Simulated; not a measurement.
Reaction (substitution at a C–Si bond): `C[Si](C)(F)P` + `[OH][Ti]([F])([F])[SeH]` → `C[O][Ti]([F])([F])[SeH]` + `C[SiH](F)P`

Gas-phase electronic energies from the program, PBE0-D4/def2-TZVP geometries. CCSD(T)/CBS is the MP2 limit (def2-TZVPP, def2-QZVPP) plus CCSD(T) − MP2 in def2-TZVPP, frozen cores. Functionals use def2-TZVPP. For Se, Ti outer-core shells are correlated without core-valence functions, which leaves a few kJ/mol of doubt a bond. Scalar relativity is left out up to krypton. One conformer a species, not always the lowest.

`C[Si](C)(F)P`:

Z-matrix (Å, degrees):
```
C
Si 1 1.859
H 1 1.093 2 110.5
H 1 1.092 2 111.2 3 -120.0
H 1 1.093 2 110.6 3 119.8
C 2 1.859 1 112.5 3 -58.6
F 2 1.611 1 107.4 3 59.4
P 2 2.252 1 109.4 3 179.5
H 6 1.092 2 111.2 1 178.7
H 6 1.093 2 110.6 1 -61.2
H 6 1.093 2 110.5 1 58.7
H 8 1.421 2 93.4 1 -71.1
H 8 1.421 2 93.4 1 -165.0
```

`[OH][Ti]([F])([F])[SeH]`:

Cartesian coordinates in Å:
```
O -1.384 -1.043 -0.256
Ti -0.114 0.171 -0.345
F 0.626 0.218 -1.933
F -0.684 1.774 0.068
Se 1.492 -0.555 1.316
H -2.249 -1.197 0.127
H 2.313 0.633 1.024
```

`C[O][Ti]([F])([F])[SeH]`:

```xyz
10

C    -0.820    1.270    1.318
O    -0.345    0.373    0.360
Ti    0.069   -0.769   -0.873
F    -0.378   -0.199   -2.475
F    -0.688   -2.333   -0.602
Se    2.481   -0.943   -0.670
H    -1.333    2.100    0.827
H     0.022    1.659    1.896
H    -1.513    0.760    1.992
H     2.505   -1.917   -1.775
```

`C[SiH](F)P`:

Cartesian coordinates in Å:
```
C -0.284 -1.080 -0.748
Si -0.541 0.634 -0.084
F -0.589 1.647 -1.330
P 1.055 1.378 1.315
H -0.273 -1.805 0.069
H -1.090 -1.350 -1.436
H 0.666 -1.153 -1.282
H -1.843 0.743 0.626
H 0.801 0.309 2.219
H 2.099 0.678 0.651
```

| level | ΔE (kJ/mol) | difference from CCSD(T)/CBS |
| --- | --- | --- |
| r2SCAN-D4 | 90.3 | 2.8 |
| PBE0-D4 | 89.0 | 1.5 |
| ωB97X-V | 86.1 | -1.4 |
| ωB97M-V | 92.3 | 4.8 |
| PBE0 | 86.6 | -0.9 |
| MP2/def2-TZVPP | 88.1 | 0.6 |
| SCS-MP2/def2-TZVPP | 80.8 | -6.7 |
| SCS-MP2/def2-QZVPP | 83.5 | -4.0 |
| MP2/CBS(def2) | 92.3 | 4.8 |
| CCSD/CBS(def2) | 88.5 | 1.0 |
| CCSD(T)/CBS | 87.5 | 0 |

Largest T1 diagnostic among the species: 0.023, so the coupled-cluster value is less sure than usual.

The D4 term adds +4.7 kJ/mol with B3LYP and +2.4 kJ/mol with PBE0; it sums over pairs of atoms, weighted by their polarisabilities, and B3LYP, whose exchange is more repulsive, gets the larger term. From PBE to PBE0 (25 % exact exchange), in def2-TZVPP and without D4, ΔE moves by +3.0 kJ/mol. In def2-TZVPP, CCSD(T) changes the Hartree–Fock value by +11.3 kJ/mol (the triples alone add −0.9 kJ/mol) and MP2 changes it by +16.0 kJ/mol.

CCSD(T)/CBS has its own doubt, a few kJ/mol and more with outer-core shells, so smaller differences from it don't rank the levels.

B3LYP here is the variant with VWN-RPA as its local correlation; programs differ in this.

Wall-clock times of runs on species here (7 to 13 atoms): PBE0-D4/def2-TZVPP single point (4 runs), 1.9 to 6 s each on 2 to 4 threads, plus one NVIDIA H100 GPU for one of the runs; wB97X-V/def2-TZVPP single point (4 runs), 4.4 to 14 s each on 2 to 4 threads, plus one NVIDIA H100 GPU for one of the runs; B97M-V/def2-TZVPP single point (2 runs), 13 to 14 s each on 2 to 4 threads; MP2/def2-QZVPP single point (4 runs), 3.7 to 34 s each on 2 to 4 threads, plus one NVIDIA H100 GPU for 2 of the runs; PBE0-D4/def2-TZVP relaxation (4 runs), 36 to 58 s each on 2 to 4 threads, plus one NVIDIA H100 GPU for 2 of the runs; PBE0-D4/def2-TZVP vibrational analysis (2 runs), 2.9 to 3.7 min each on 2 to 4 threads. They ran on AMD EPYC 7R13 or Arm Neoverse V1. The hosts and some GPUs were shared with other jobs. The program was a development build.
